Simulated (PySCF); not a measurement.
Screening by computed properties: pick the candidate that meets the target.

Species are written as SMILES; each is one conformer at its optimised geometry, gas phase, non-relativistic unless stated; the electronic structure was computed with PySCF and density fitting.

Dipoles, sizes and rotational constants follow the conformer. The torsions of the flexible species, by atom-mapped SMILES:
- `[F:1][C:2]([F:3])([F:4])[O:5][CH2:6][CH2:7][Cl:8]`: F1–C2–O5–C6 59°, C2–O5–C6–C7 -178°, O5–C6–C7–Cl8 71°
- `[CH2:1]=[CH:2][CH2:3][O:4][C:5](=[O:6])[CH:7]=[CH2:8]`: C1–C2–C3–O4 134°, C2–C3–O4–C5 177°, C3–O4–C5–O6 0°, O4–C5–C7–C8 -178°
- `[CH3:1]/[CH:2]=[CH:3]\[CH:4]=[CH:5]\[C:6](=[O:7])[OH:8]`: C2–C3–C4–C5 180°, C4–C5–C6–O7 180°, H–O8–C6–C5 180°
- `[CH3:1][CH2:2][C@H:3]1[CH:4]=[CH:5][O:6][C:7]1=[O:8]`: C1–C2–C3–C4 176°
- `[CH3:1][O:2][C:3]1=[CH:4][CH:5]=[CH:6]/[C:7]1=[CH:8]\[Cl:9]`: C1–O2–C3–C4 0°
- `[CH3:1][CH:2]([CH3:3])[C:4]#[C:5][C:6](=[O:7])[OH:8]`: H–O8–C6–C5 180°
- `[CH3:1]/[CH:2]=[CH:3]\[CH:4]=[CH:5]\[O:6][CH:7]=[O:8]`: C2–C3–C4–C5 180°, C4–C5–O6–C7 180°, C5–O6–C7–O8 0°
- `[CH2:1]=[CH:2][C:3](=[O:4])[O:5][CH:6]1[CH2:7][CH2:8]1`: C1–C2–C3–O4 -1°, C2–C3–O5–C6 180°, C3–O5–C6–C7 -144°

The conformers of `O=C[C@@H]1CCSCS1`, `F[C@H]1OC[C@H](Cl)CO1` and `O=COC1=CCCC1` aren't listed.

Problem. Wanted: lowest triplet excitation (Tamm–Dancoff) below 2.3 eV (TDA PBE0/def2-SVPD) and static isotropic polarisability above 96 au (PBE0/def2-SVPD), at GFN2-xTB geometries. Which candidate meets both?
A. `O=C[C@@H]1CCSCS1`
B. `C/C=C\C=C\C(=O)O`
C. `COC1=CC=C/C1=C\Cl`
D. `FC(F)(F)OCCCl`
E. `C=CCOC(=O)C=C`
F. `CC[C@H]1C=COC1=O`

Solution. C. Computed values:
```
          species  lowest triplet excitation (Tamm–Dancoff)  static isotropic polarisability
COC1=CC=C/C1=C\Cl                                   1.88 eV                         105.0 au
 C/C=C\C=C\C(=O)O                                   2.74 eV                          93.1 au
 O=C[C@@H]1CCSCS1                                   3.62 eV                          98.9 au
    C=CCOC(=O)C=C                                   3.86 eV                          82.1 au
 CC[C@H]1C=COC1=O                                   4.01 eV                          73.0 au
    FC(F)(F)OCCCl                                   6.64 eV                          58.5 au
```

Problem. Wanted: HOMO–LUMO gap above 6.6 eV (PBE0/def2-SVPD) and dipole moment below 3 D (PBE0/def2-SVPD), at GFN2-xTB geometries. Which candidate meets both?
A. `C/C=C\C=C\C(=O)O`
B. `COC1=CC=C/C1=C\Cl`
C. `C=CCOC(=O)C=C`
D. `CC(C)C#CC(=O)O`
E. `FC(F)(F)OCCCl`

Solution. D. Computed values:
```csv
species,HOMO–LUMO gap,dipole moment
COC1=CC=C/C1=C\Cl,3.89 eV,2.20 D
C/C=C\C=C\C(=O)O,5.11 eV,3.82 D
C=CCOC(=O)C=C,6.42 eV,1.69 D
CC(C)C#CC(=O)O,6.71 eV,2.80 D
FC(F)(F)OCCCl,9.03 eV,3.10 D
```

Problem. Wanted: electronic spatial extent ⟨r²⟩ about the centre of nuclear charge above 1500 bohr² (PBE0/def2-SVPD) and smallest rotational constant below 0.8 GHz (GFN2-xTB), at GFN2-xTB geometries. Which candidate meets both?
A. `CC[C@H]1C=COC1=O`
B. `C/C=C\C=C\OC=O`
C. `FC(F)(F)OCCCl`
D. `C=CC(=O)OC1CC1`
E. `C=CCOC(=O)C=C`

Solution. B. Computed values:
```
         species  electronic spatial extent ⟨r²⟩ about the centre of nuclear charge  smallest rotational constant
CC[C@H]1C=COC1=O                                                          921 bohr²                     1.323 GHz
  C=CC(=O)OC1CC1                                                         1214 bohr²                     0.972 GHz
   C=CCOC(=O)C=C                                                         1384 bohr²                     0.816 GHz
   FC(F)(F)OCCCl                                                         1402 bohr²                     0.753 GHz
  C/C=C\C=C\OC=O                                                         1637 bohr²                     0.660 GHz
```

Problem. Wanted: HOMO energy between -8.6 eV and -7.6 eV (PBE0/def2-SVPD) and lowest singlet excitation above 5.5 eV (TDDFT PBE0/def2-SVPD), at GFN2-xTB geometries. Which candidate meets both?
A. `F[C@H]1OC[C@H](Cl)CO1`
B. `C/C=C\C=C\OC=O`
C. `O=COC1=CCCC1`
D. `C=CC(=O)OCC=C`
E. `FC(F)(F)OCCCl`
F. `C/C=C\C=C\C(=O)O`
G. `C(C)[C@H]1C=COC1=O`

Solution. A. Computed values:
```
              species  HOMO energy  lowest singlet excitation
        FC(F)(F)OCCCl     -8.90 eV                    7.38 eV
F[C@H]1OC[C@H](Cl)CO1     -8.37 eV                    7.20 eV
        C=CC(=O)OCC=C     -7.87 eV                    4.86 eV
   C(C)[C@H]1C=COC1=O     -7.33 eV                    5.41 eV
     C/C=C\C=C\C(=O)O     -7.06 eV                    4.52 eV
         O=COC1=CCCC1     -6.93 eV                    5.58 eV
       C/C=C\C=C\OC=O     -6.53 eV                    5.01 eV
```

Run times: 11 timed runs behind this (TDDFT PBE0/def2-SVPD; inputs of 12 to 16 atoms) took 17 to 73 s of wall time each (median 41 s), on one thread of various AMD EPYC, Arm Neoverse and Intel Xeon processors. The hosts were shared, so the times are rough.
